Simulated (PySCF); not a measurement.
C2H2Cl2, charge -1, doublet, at a GFN2-xTB geometry (a state made from the parent by changing its charge; the spin is typed, not shown lowest) (in this run its highest filled SCF level lies above zero, so its values depend strongly on the basis, on diffuse functions most of all); HF/STO-3G in PySCF.

A correct input:

Here is a job for PySCF.
```python
from pyscf import gto, scf

mol = gto.M(
    atom='''
Cl    2.51738228    0.38335657    0.05084460
C     0.47315666   -0.40519263   -0.04298517
C    -0.47155802    0.40285357   -0.07244341
Cl   -2.51803969   -0.38239467   -0.00337676
H     0.66593518   -1.44781262   -0.01866378
H    -0.66435104    1.44549478   -0.09571796
''',
    basis='sto-3g',
    charge=-1,
    spin=1,
    verbose=4,
)

mf = scf.UHF(mol)
mf.kernel()
```

It converges to -984.91897 Eh.

Edit:
```diff
     charge=-1,
-    spin=1,
+    spin=2,
 )
```

### Question
What happens when this is run?

### Answer
spin was given the multiplicity 2S+1, but PySCF reads 2S. The program stops before any SCF cycle: `RuntimeError: Electron number 49 and spin 2 are not consistent`.

Edit:
```diff
-H     0.66593518   -1.44781262   -0.01866378
```

### Question
Predict the outcome of the edited job.

### Answer
The line of atom 5 (H) was lost. The program stops before any SCF cycle: `RuntimeError: Electron number 48 and spin 1 are not consistent`.

Edit:
```diff
+H    -0.66435104    1.44549478   -0.09571796
 ''',
```

### Question
What does the program do after this edit?

### Answer
The line of atom 6 was pasted twice. The program stops before any SCF cycle: `RuntimeError: Electron number 50 and spin 1 are not consistent`.

Edit:
```diff
 mf = scf.UHF(mol)
+mf.max_cycle = 4
 mf.kernel()
```

### Question
Predict the outcome of the edited job.

### Answer
max_cycle is too small for the SCF. The run doesn't converge: `SCF not converged.`.
